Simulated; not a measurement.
The numbers below are computed, except where a source is named.
Species: Rn II. Configuration: [Hg] 6p5. Level of theory: Dirac Kohn-Sham, XLYP, spin-unpolarised, spherical densities, point nucleus; open shells are shared between the two j in proportion to 2j + 1 (a radial shooting solver on a logarithmic mesh with Libxc functionals).

Unscreened Slater integrals over Kohn-Sham orbitals (hartree). Large and small components are both included. Empty in this configuration: 7s1/2.

\begin{tabular}{lr}
integral & value \\ \hline
F0(6p3/2,6p3/2) & 0.36812 \\
F2(6p3/2,6p3/2) & 0.19901 \\
F0(6p3/2,6p1/2) & 0.39035 \\
G2(6p3/2,6p1/2) & 0.20261 \\
F0(6p3/2,6s1/2) & 0.41343 \\
G1(6p3/2,6s1/2) & 0.24074 \\
F0(6p3/2,5d5/2) & 0.45642 \\
F2(6p3/2,5d5/2) & 0.13994 \\
G1(6p3/2,5d5/2) & 0.044882 \\
G3(6p3/2,5d5/2) & 0.040721 \\
F0(6p3/2,7s1/2) & 0.22506 \\
G1(6p3/2,7s1/2) & 0.030703 \\
F0(6p1/2,6p1/2) & 0.41870 \\
F0(6p1/2,6s1/2) & 0.44927 \\
G1(6p1/2,6s1/2) & 0.30158 \\
F0(6p1/2,5d5/2) & 0.51008 \\
G3(6p1/2,5d5/2) & 0.064119 \\
F0(6p1/2,7s1/2) & 0.22882 \\
G1(6p1/2,7s1/2) & 0.019014 \\
F0(6s1/2,6s1/2) & 0.48955 \\
F0(6s1/2,5d5/2) & 0.57839 \\
G2(6s1/2,5d5/2) & 0.11393 \\
F0(6s1/2,7s1/2) & 0.23272 \\
G0(6s1/2,7s1/2) & 0.010147 \\
F0(5d5/2,5d5/2) & 0.82526 \\
F2(5d5/2,5d5/2) & 0.43519 \\
F4(5d5/2,5d5/2) & 0.29346 \\
F0(5d5/2,7s1/2) & 0.24187 \\
G2(5d5/2,7s1/2) & 0.0093200 \\
F0(7s1/2,7s1/2) & 0.18623 \\
\end{tabular}

Timing: the run behind this needed 0.29 s on one thread (processor not recorded).
